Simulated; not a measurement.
The gradient vanishes at this geometry of Cl2H4Si2 (drawn as Cl[SiH2][SiH2]Cl).

```xyz
8

Cl     2.0810     1.6786    -0.2494
Si     1.1608    -0.1513     0.1091
Si    -1.1607     0.1512    -0.1095
Cl    -2.0812    -1.6777     0.2534
H      1.5226    -0.5978     1.4876
H      1.6760    -1.1396    -0.8852
H     -1.6749     1.1418     0.8829
H     -1.5234     0.5947    -1.4888
```
Charge 0, spin multiplicity 1.

### Question
Is this stationary point a minimum or a saddle point for PBE/def2-TZVP, restricted? Give the evidence from the Hessian.

### Answer
Minimum. Harmonic wavenumbers (cm⁻¹): 40, 68, 148, 333, 424, 519 (the lowest ones).
